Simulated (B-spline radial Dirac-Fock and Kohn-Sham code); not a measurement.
## Photoelectron lines of Pu at 415 eV

System: neutral plutonium, [Rn] 5f6 7s2.

Calculated with a radial atomic solver, using the independent-particle Dirac-Slater model, thresholds from Dirac-Fock. The asymmetry parameter β is from the dipole term alone. Kinetic energies are from the vacuum level. Open shells are spread statistically over j, without multiplet splitting.

The last column is dσ/dΩ = σ/(4π) · [1 − (β/2) P₂(cos θ)] at θ = 90° from the beam of unpolarised light.

```
  subshell  electrons  binding (eV)  kinetic (eV)  σ (kb)      β  dσ/dΩ (kb/sr)
   O1 (5s)          2         359.9         55.09    44.9   0.46           3.99
O2 (5p1/2)          2         289.2         125.8    47.4   0.33           4.08
O3 (5p3/2)          4         226.7         188.3       ?      ?              ?
O4 (5d3/2)          4         120.4         294.6    87.0  -0.73           5.66
O5 (5d5/2)          6         111.0         304.0     155  -0.25           11.5
O6 (5f5/2)       2.57          4.67         410.3    72.4   0.21           6.06
O7 (5f7/2)       3.43          3.67         411.3    96.8   0.28           8.24
   P1 (6s)          2         56.23         358.8    13.8   1.14           1.41
P2 (6p1/2)          2         33.82         381.2    8.60   0.03          0.690
P3 (6p3/2)          4         23.64         391.4    31.0   0.36           2.69
   Q1 (7s)          2          4.93         410.1    1.27   1.21          0.131
```

Q: What are σ and β for O3 (5p3/2)?

A: σ = 171 kb, the largest of all subshells and 23 % of the total, and β = -0.17, which gives dσ/dΩ = 13.0 kb/sr.

Run: 9.9 s of CPU time on 1 thread of Neoverse-V1 (shared host), peak memory 0.54 GiB.
